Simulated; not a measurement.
C24H48O18Sn6 (started as a model of: [RSn(O)(O2CR')]6, R = Et, R' = Me). The state is a singlet with charge 0. Geometry PBE-D4/def2-SVP; atoms count from 1.

```xyz
96

Sn    0.337    0.247    2.523
O    -1.107    1.302    1.348
Sn   -2.434    0.653   -0.193
O    -1.567   -1.113   -1.019
Sn   -0.192   -2.549   -0.216
O     0.814   -1.474    1.342
O     1.567    1.113    1.019
Sn    0.192    2.549    0.216
O    -0.814    1.474   -1.342
Sn   -0.337   -0.247   -2.523
O     1.107   -1.302   -1.348
Sn    2.434   -0.653    0.193
C    -0.902   -0.477    4.149
C    -1.543   -1.843    3.960
O     0.578    2.126    3.692
O     0.485    3.730    2.086
C     0.581    3.332    3.290
C     0.676    4.406    4.356
O     2.192   -0.217    3.665
O     3.689   -0.689    2.021
C     3.349   -0.521    3.237
C     4.431   -0.741    4.275
C    -3.996   -0.188    1.057
C    -5.408    0.232    0.663
O    -3.314    2.690   -0.090
O    -1.474    4.018    0.046
C    -2.727    3.818   -0.038
C    -3.612    5.045   -0.122
O    -3.689    0.689   -2.022
O    -2.192    0.217   -3.665
C    -3.349    0.521   -3.237
C    -4.431    0.740   -4.275
C    -1.559   -3.885    0.805
C    -2.853   -4.128    0.037
O    -0.485   -3.730   -2.086
O    -0.578   -2.126   -3.692
C    -0.581   -3.333   -3.290
C    -0.676   -4.406   -4.355
O     1.474   -4.018   -0.046
O     3.314   -2.690    0.090
C     2.727   -3.818    0.038
C     3.612   -5.045    0.122
C     1.559    3.885   -0.805
C     2.853    4.128   -0.037
C     0.903    0.477   -4.149
C     1.544    1.843   -3.959
C     3.996    0.188   -1.058
C     5.408   -0.231   -0.663
H    -0.206   -0.451    5.010
H    -1.649    0.329    4.290
H    -2.099   -2.152    4.871
H    -2.273   -1.845    3.125
H    -0.791   -2.630    3.751
H     1.189    4.020    5.255
H     1.185    5.304    3.960
H    -0.354    4.702    4.644
H     4.503   -1.829    4.480
H     5.411   -0.409    3.886
H     4.181   -0.221    5.218
H    -3.852   -1.287    1.005
H    -3.724    0.147    2.079
H    -6.161   -0.206    1.353
H    -5.522    1.334    0.691
H    -5.658   -0.094   -0.365
H    -3.109    5.923    0.322
H    -3.811    5.260   -1.193
H    -4.585    4.854    0.367
H    -4.512    1.829   -4.472
H    -4.177    0.229   -5.221
H    -5.409    0.399   -3.889
H    -0.960   -4.808    0.939
H    -1.729   -3.443    1.805
H    -3.530   -4.802    0.605
H    -3.404   -3.185   -0.160
H    -2.654   -4.599   -0.947
H    -1.188   -4.020   -5.255
H     0.354   -4.703   -4.643
H    -1.186   -5.304   -3.960
H     3.110   -5.922   -0.325
H     4.586   -4.854   -0.364
H     3.807   -5.262    1.193
H     1.728    3.445   -1.805
H     0.960    4.808   -0.937
H     3.530    4.803   -0.605
H     2.655    4.597    0.947
H     3.404    3.185    0.158
H     1.649   -0.330   -4.290
H     0.206    0.451   -5.010
H     2.101    2.152   -4.870
H     0.792    2.630   -3.751
H     2.273    1.845   -3.124
H     3.725   -0.148   -2.080
H     3.851    1.287   -1.007
H     6.161    0.207   -1.353
H     5.658    0.098    0.365
H     5.522   -1.332   -0.689
```

In the def2 sets Sn takes a core potential; there is no spin–orbit coupling. Single mean-field runs in def2-SVP are fitted with def2-universal-jkfit.

Question: Estimate the Mulliken populations of the heavy atoms from the PBE0/def2-SVP orbitals of the program.

Answer: 
```csv
atom,charge (e)
Sn1,1.22
O2,-0.76
Sn3,1.24
O4,-0.76
Sn5,1.24
O6,-0.76
O7,-0.76
Sn8,1.24
O9,-0.76
Sn10,1.22
O11,-0.76
Sn12,1.24
C13,-0.30
C14,-0.12
O15,-0.40
O16,-0.40
C17,0.27
C18,-0.07
O19,-0.40
O20,-0.40
C21,0.27
C22,-0.08
C23,-0.35
C24,-0.08
O25,-0.40
O26,-0.40
C27,0.27
C28,-0.08
O29,-0.40
O30,-0.40
C31,0.27
C32,-0.08
C33,-0.31
C34,-0.10
O35,-0.40
O36,-0.40
C37,0.27
C38,-0.07
O39,-0.40
O40,-0.40
C41,0.27
C42,-0.08
C43,-0.31
C44,-0.10
C45,-0.30
C46,-0.12
C47,-0.35
C48,-0.08
```
Mulliken values depend strongly on the basis.

Question: And the Mayer bond orders between heavy atoms (over 0.3, the first 40 of 60)?

Answer: Sn1–O2 0.58 (2.14 Å); Sn1–O6 0.58 (2.14 Å); Sn1–O7 0.54 (2.13 Å); Sn1–C13 0.90 (2.17 Å); Sn1–O15 0.45 (2.23 Å); Sn1–O19 0.45 (2.23 Å); O2–Sn3 0.58 (2.13 Å); O2–Sn8 0.54 (2.13 Å); Sn3–O4 0.58 (2.13 Å); Sn3–O9 0.53 (2.15 Å); Sn3–C23 0.90 (2.17 Å); Sn3–O25 0.45 (2.22 Å); Sn3–O29 0.45 (2.22 Å); O4–Sn5 0.57 (2.14 Å); O4–Sn10 0.54 (2.13 Å); Sn5–O6 0.58 (2.14 Å); Sn5–O11 0.54 (2.13 Å); Sn5–C33 0.90 (2.17 Å); Sn5–O35 0.44 (2.23 Å); Sn5–O39 0.45 (2.23 Å); O6–Sn12 0.53 (2.15 Å); O7–Sn8 0.57 (2.14 Å); O7–Sn12 0.58 (2.13 Å); Sn8–O9 0.58 (2.14 Å); Sn8–O16 0.44 (2.23 Å); Sn8–O26 0.45 (2.23 Å); Sn8–C43 0.90 (2.17 Å); O9–Sn10 0.58 (2.14 Å); Sn10–O11 0.58 (2.14 Å); Sn10–O30 0.45 (2.23 Å); Sn10–O36 0.45 (2.23 Å); Sn10–C45 0.90 (2.17 Å); O11–Sn12 0.58 (2.13 Å); Sn12–O20 0.45 (2.22 Å); Sn12–O40 0.45 (2.22 Å); Sn12–C47 0.90 (2.17 Å); C13–C14 1.09 (1.52 Å); O15–C17 1.53 (1.27 Å); O16–C17 1.52 (1.27 Å); C17–C18 1.03 (1.52 Å).
